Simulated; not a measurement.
Several starts with the same atoms were relaxed. CH9NSi2, drawn as N[SiH2]C[SiH3]. Multiplicity 1 throughout.

Start A:

```xyz
13

N      2.3007     0.9319     0.4876
Si     0.6930     0.7513    -0.2752
C     -0.2605    -0.5967     0.5964
Si    -1.9395    -0.7897    -0.1967
H      2.8080     0.0315     0.3372
H      2.8121     1.6604    -0.0588
H     -0.0432     2.0199    -0.1701
H      0.8602     0.3969    -1.6927
H      0.2966    -1.5527     0.5181
H     -0.3859    -0.3282     1.6654
H     -2.6848    -1.8522     0.4940
H     -2.6811     0.4758    -0.0919
H     -1.7756    -1.1483    -1.6134
```
Charge 0, spin multiplicity 1.

The numbers are results of PBE0/def2-TZVP, restricted, not measurements.

|  | start | first stationary point | final structure | point group; torsions N1-Si2-C3-Si4, H5-N1-Si2-C3, Si2-C3-Si4-H11 (°) | ΔE (kcal/mol) |
|---|---|---|---|---|---|
| A | force-field geometry of the drawing | minimum | same bonds | C1; 173, 61, 178 | 0.3 |
| B | torsions set: N1-Si2-C3-Si4 = -120 deg, H5-N1-Si2-C3 = 0 deg, Si2-C3-Si4-H11 = 0 deg | minimum | same bonds | C1; -47, -60, -47 | 0.3 |
| C | torsions set: N1-Si2-C3-Si4 = 120 deg, H5-N1-Si2-C3 = -120 deg, Si2-C3-Si4-H11 = 120 deg | minimum | same bonds | C1; 47, -157, 166 | 0.3 |
| D | torsions set: N1-Si2-C3-Si4 = 60 deg, H5-N1-Si2-C3 = 60 deg, Si2-C3-Si4-H11 = 0 deg | minimum | same bonds | C1; 47, 60, 47 | 0.3 |
| E | torsions set: N1-Si2-C3-Si4 = 60 deg, H5-N1-Si2-C3 = 120 deg, Si2-C3-Si4-H11 = 0 deg | minimum | same bonds | C1; 62, 160, 63 | 0.0 |
| F | torsions set: N1-Si2-C3-Si4 = 0 deg, H5-N1-Si2-C3 = -120 deg, Si2-C3-Si4-H11 = 60 deg | minimum | same bonds | C1; -59, -78, 60 | 0.3 |

ΔE is the electronic energy of the final structure above the lowest one found. Bonds are judged by distance (1.2 times the sum of covalent radii, 1.32 for bridging hydrogen, 1.5 where pieces are held stiffly; atoms across a flat four-ring of two O, N, S or halogen bridges, and doubly bridged s-block atoms, are not joined). These are local relaxations, not a global search.
